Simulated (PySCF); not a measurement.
29Si chemical shifts

Calculated, not measured (PySCF 2.14): NMR shieldings at PBE0/pcSseg-1/GIAO, geometry: GFN2-xTB. One computed conformer, isolated molecule, relativity neglected, rapidly exchanging positions averaged.

Shieldings were converted by a linear fit to measured shifts: 29Si: δ = 279.94 − 0.822σ (rms 8.9 ppm, 72 shifts, 25.8 ppm with the 6 outliers that the fit left out vs TMS, solution or neat liquid). A few per cent of atoms miss by over 2 rms, more outside the fitted compound classes.

(1) Give the 29Si shifts of `COC(=O)O[C@H]([SiH3])[SiH2]C`, `FC(F)(F)[C@@H]1CC[SiH2][SiH2]1`, `CC#C[Si@@]1(F)CCCO1`.

(2) Match the shifts -1.2, -18.1, -28.6 ppm to `C=C(F)C[SiH2]F`, `CS[SiH2]NC(C)C`, `CSCS[SiH2]SC`.

## Answers

(1) 
```tsv
compound	environment	δ (ppm)
[CH3:1][O:2][C:3](=[O:4])[O:5][C@H:6]([SiH3:7])[SiH2:8][CH3:9]	Si8: silicon bonded to 2 C, 2 H	-40.8
[CH3:1][O:2][C:3](=[O:4])[O:5][C@H:6]([SiH3:7])[SiH2:8][CH3:9]	Si7: silicon bonded to C, 3 H	-70.2
[F:1][C:2]([F:3])([F:4])[C@@H:5]1[CH2:6][CH2:7][SiH2:8][SiH2:9]1	Si9: silicon bonded to C, Si, 2 H, in a 5-membered ring	-63.0
[F:1][C:2]([F:3])([F:4])[C@@H:5]1[CH2:6][CH2:7][SiH2:8][SiH2:9]1	Si8: silicon bonded to C, Si, 2 H, in a 5-membered ring	-64.5
CC#C[Si@@]1(F)CCCO1	silicon bonded to 2 C, F, O, in a 5-membered ring	-20.9
```

(2) -1.2: C=C(F)C[SiH2]F (silicon bonded to C, F, 2 H); -18.1: CSCS[SiH2]SC (silicon bonded to 2 S, 2 H); -28.6: CS[SiH2]NC(C)C (silicon bonded to N, S, 2 H).

Timing: 6 timed runs behind this (PBE0/pcSseg-1 NMR shielding; inputs of 12 to 21 atoms) needed 19 s to 2 min of wall time each (median 66 s), on one thread of various Arm Neoverse and Intel Xeon processors. The hosts were shared, so the times are rough.
